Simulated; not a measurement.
**Relative stability**

Two relaxed structures of CH3AlS2, singlet (PBE0-D4/def2-TZVP; forces vanish, vibrations not checked).

A:

```
7
angstrom
Al -0.3021 1.0195 -0.3355
C -0.1359 -0.9305 -0.0614
S 1.4741 -0.5084 -0.1290
S -0.6825 -2.5028 0.1629
H -0.5812 1.4953 -1.8181
H -0.5669 1.8873 0.9605
H -2.0024 -2.2398 0.1323
```

B:

```csv
atom,x (Å),y (Å),z (Å)
Al1,-0.5474,0.9404,-0.2708
C2,0.7162,-0.3345,0.5295
S3,1.2452,-1.4593,-0.7619
S4,-0.6336,-1.5178,0.0723
H5,-0.3373,1.2911,-1.7950
H6,-1.5757,1.6348,0.7181
H7,1.1325,-0.5548,1.5078
```

Computed with an electronic-structure code (basis: def2-TZVPP); correlated methods freeze the cores. B3LYP uses VWN-RPA correlation.

Question: Which structure is lower at CCSD(T), and by how much? (To be estimated.)

Answer: Computed: A, by 8.14 kcal/mol (electronic energy, against the other). By their contacts, A is CH₃AlS₂ ([SH][C]1[AlH2][S]1) and B is CH₃AlS₂ ([AlH2]1[CH]2[S][S]12).

All methods give the same order:

| method | E(B) − E(A) (kcal/mol) |
| --- | --- |
| PBE-D4 | 8.63 |
| r2SCAN-D4 | 10.11 |
| PBE0-D4 | 7.21 |
| B3LYP-D4 | 11.47 |
| wB97M-V | 7.47 |
| HF | 13.09 |
| MP2 | 4.83 |
| CCSD | 8.37 |
| CCSD(T) | 8.14 |

T1 diagnostic: at most 0.020.

Labels in which every atom is bracketed show which atoms are joined, not bond orders.

For scale, one of the runs: CCSD(T)/def2-TZVPP, 199 basis functions, launched by `dft run in.yaml --threads 2 --pin off --events-out ev --progress --plain --max-ram 4352MiB`. Time: 15 s of wall clock on 2 CPU threads of an AMD EPYC 9R45; the host was shared. Peak host memory: 2.1 GiB.
